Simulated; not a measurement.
Correlation energies from several functionals, in hartree. Species: Rg [Rn] 5f14 6d10 7s1; Kr3+ [Ar] 3d10 4s2 4p3. Calculated with a radial shooting solver on a logarithmic mesh with Libxc functionals: non-relativistic Kohn-Sham, r2SCAN, spin-polarised, spherical densities, point nucleus; meta-GGA in the generalised Kohn-Sham scheme. Every spin shell is full or empty, so the densities are truly spherical. Functionals are evaluated on that one density, not self-consistently.

PW92: Rg -12.087; Kr3+ -3.0860
VWN5: Rg -12.133; Kr3+ -3.1007
PZ: Rg -12.104; Kr3+ -3.0800
Wigner: Rg -6.0202; Kr3+ -1.6972
PBE: Rg -7.3524; Kr3+ -1.6302
PBEsol: Rg -8.1644; Kr3+ -1.8664
LYP: Rg -6.1978; Kr3+ -1.6223
P86: Rg -8.2142; Kr3+ -1.8565
PW91: Rg -7.8515; Kr3+ -1.7758
AM05: Rg -11.470; Kr3+ -2.8546
OP (B88): Rg -6.1179; Kr3+ -1.5619
TPSS: Rg -7.3457; Kr3+ -1.6336
revTPSS: Rg -7.3960; Kr3+ -1.6565
SCAN: Rg -7.3974; Kr3+ -1.6327

Of two timed runs behind this, the shorter needed 0.21 s of wall time and the longer 0.49 s, on one thread (processor not recorded).
